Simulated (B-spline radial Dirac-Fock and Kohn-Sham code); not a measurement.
# Elastic scattering of 14.8 keV electrons by neutral darmstadtium

Level of theory: relativistic (Dirac) partial waves in the static field of the Dirac-Fock atom with Furness-McCarthy exchange, without polarisation or absorption potentials; an atomic code on a B-spline grid.

The run's input, task.json:

```json
{"items": [{
  "Z": 110,
  "q": 0,
  "cfg": [[1, 0, 2], [2, 0, 2], [2, 1, 6], [3, 0, 2], [3, 1, 6], [3, 2, 10], [4, 0, 2], [4, 1, 6], [4, 2, 10], [4, 3, 14], [5, 0, 2], [5, 1, 6], [5, 2, 10], [5, 3, 14], [6, 0, 2], [6, 1, 6], [6, 2, 9], [7, 0, 1]],
  "A": 282,
  "rrms": 6.0522,
  "do": "elastic",
  "energies": [[14800.0, 0]],
  "theta": [0, 10, 20, 30, 40, 50, 60, 70, 80, 90, 100, 110, 120, 130, 140, 150, 160, 170, 180]
}]}
```

Launch: `python xray2_run.py task.json out`

```csv
θ (°),dσ/dΩ (a₀²/sr),Sherman function
0,375,0.000
10,2.91,-0.002
20,0.398,0.008
30,0.117,0.036
40,0.0518,-0.014
50,0.0296,-0.118
60,0.0200,-0.126
70,0.0143,0.011
80,0.0100,0.230
90,0.00655,0.436
100,0.00414,0.462
110,0.00312,0.054
120,0.00359,-0.459
130,0.00534,-0.560
140,0.00795,-0.455
150,0.0108,-0.321
160,0.0134,-0.201
170,0.0152,-0.096
180,0.0158,0.000
```

The total elastic cross section is 3.21 a₀², the first transport cross section 0.140 a₀² and the second, weighted with (3/2) sin²θ, 0.219 a₀². The mean deflection is ⟨1 − cos θ⟩ = 0.0437, and 1.2 % of the collisions scatter beyond 90°.

On this grid of angles the cross section has a minimum near 110°.

Phase shifts modulo π (rad) for κ = −1 to −5: -0.999, 0.012, -1.358, 0.766, 0.018.

Values without a named source are computed, but for edge energies of neutral atoms, which are taken from tables.
